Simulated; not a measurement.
Question: Lr+, 102 electrons, occupied as [Rn] 5f14 7s2. All-electron calculation, scalar-relativistic Kohn-Sham, r2SCAN, spin-polarised, spherical densities, finite nucleus; meta-GGA in the generalised Kohn-Sham scheme; Fermi nuclear charge, rms radius 5.95 fm (estimated from 0.836 A^(1/3) + 0.57 fm). Program: a radial shooting solver on a logarithmic mesh with Libxc functionals. Some entries of the table are withheld. Estimate them.

orbital,occ.,eigenvalue (hartree),<r^2> (bohr^2),<1/r> (bohr^-1)
1s,2,-5656.314,0.0001869,153.0
2s,2,-1108.488,0.002747,36.17
2p,6,-877.9221,0.002641,27.99
3s,2,(1),0.01766,13.15
3p,6,-227.8602,0.01999,10.91
3d,10,-182.7460,0.01687,9.950
4s,2,-79.20507,0.07966,5.761
4p,6,-58.81847,0.09633,4.896
4d,10,-41.53696,0.1041,4.405
4f,14,-24.42930,0.09727,4.059
5s,2,-18.78728,0.3225,2.668
5p,6,-12.23738,0.4195,(2)
5d,10,-6.22331,(3),1.900
6s,2,-2.95027,1.547,1.135
6p,6,-1.42491,2.537,0.8630
5f,14,-0.74094,1.184,1.351
7s,2,-0.42365,11.53,0.3885

Answer: 
(1) 3s eigenvalue (hartree): -290.4454
(2) 5p <1/r> (bohr^-1): 2.251
(3) 5d <r^2> (bohr^2): 0.5605

Timing: the calculation behind this took 0.31 s of wall time on one thread (processor not recorded).
